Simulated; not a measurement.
Species: C$_{3}$H$_{9}$GaO$_{3}$ (charge 0, singlet). 
Coordinates optimised at B3LYP-D3(BJ)/def2-TZVP:
```xyz
16

C      0.5826     2.6990     0.2776
O     -0.4737     1.7541     0.2482
Ga    -0.2590     0.0021     0.0177
O     -1.7240    -0.9939    -0.0038
C     -1.6824    -2.4044    -0.1786
O      1.3010    -0.8481    -0.1939
C      2.5797    -0.2383    -0.1923
H      1.3188     2.4783     1.0575
H      1.1072     2.7617    -0.6816
H      0.1482     3.6781     0.4902
H     -0.6656    -2.7935    -0.2817
H     -2.1518    -2.8869     0.6831
H     -2.2481    -2.6732    -1.0750
H      2.8219     0.2076     0.7781
H      2.6718     0.5382    -0.9587
H      3.3222    -1.0111    -0.4038
```
Charge 0, spin multiplicity 1.

Total electronic energies in hartree. Cores are frozen in the correlated levels unless marked. No spin-orbit coupling. Frozen are the shells of the preceding noble gas and the d and f shells that filled before the atom's block. No relativistic terms. CBS(X,Y): correlation extrapolated as X^-3; Hartree-Fock from the larger set.

```csv
level,program,energy (Eh)
RI-HF/cc-pVQZ,unnamed code,-2266.92367
PBE/def2-TZVPD,unnamed code,-2269.74802
revPBE/def2-TZVPD,unnamed code,-2270.19033
B97M-V/def2-TZVPD,unnamed code,-2270.00430
B3LYP-D4/def2-TZVPD,unnamed code + dftd4,-2270.52538
PBE0-D3(BJ)/def2-TZVP,unnamed code + dftd3,-2269.80817
PBE0-D3(BJ)/def2-TZVPD,unnamed code + dftd3,-2269.81166
PBE0-D4/def2-TZVP,unnamed code + dftd4,-2269.80906
BHLYP-D4/def2-TZVPD,unnamed code + dftd4,-2270.24726
r2SCANh/def2-TZVPD,unnamed code,-2270.22050
wB97M-V/def2-TZVPD,unnamed code,-2270.20571
B2PLYP-D4/def2-TZVPD,unnamed code + dftd4,-2269.78514
MP2/6-31G*,unnamed code,-2267.41980
MP2/cc-pVDZ,unnamed code,-2267.75560
MP2/aug-cc-pVTZ,unnamed code,-2268.24731
MP2/cc-pVQZ,unnamed code,-2268.33991
"MP2/CBS(cc-pVTZ,cc-pVQZ)",unnamed code,-2268.4090
SCS-MP2/STO-3G,unnamed code,-2240.24089
SCS-MP2/aug-cc-pVTZ,unnamed code,-2268.23887
SCS-MP2/cc-pVQZ,unnamed code,-2268.33835
CCSD/cc-pVDZ,unnamed code,-2267.81333
CCSD/aug-cc-pVTZ,unnamed code,-2268.28387
"CCSD(T)/CBS(cc-pVTZ,cc-pVQZ)",unnamed code,-2268.4875
```

Totals of different functionals don't rank their quality; only differences between species are comparable.
